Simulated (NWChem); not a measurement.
|  | SMILES | formula | geometry optimised at |
|---|---|---|---|
| A | O(C)BOC | C2H7BO2 | B3LYP/6-31G* (spherical d) |
| B | [Cl][Bi]([Cl])[Cl] | BiCl3 | PBE0/def2-SVP |
| C | [SiH3]Cl | SiH3Cl | PBE0/def2-SVP |
| D | O=C1C[SiH2][SiH2]1 | C2H6OSi2 | PBE0/def2-SVP |

Question: Rank by dipole moment, lowest first, as NWChem gives it at LDA (Slater exchange, VWN5)/def2-SVP; def2 core potentials past Kr. Flexible species stand in one conformer each, which need not be the lowest.

Answer: C (1.24 D), A (1.64 D), D (2.22 D), B (3.54 D)
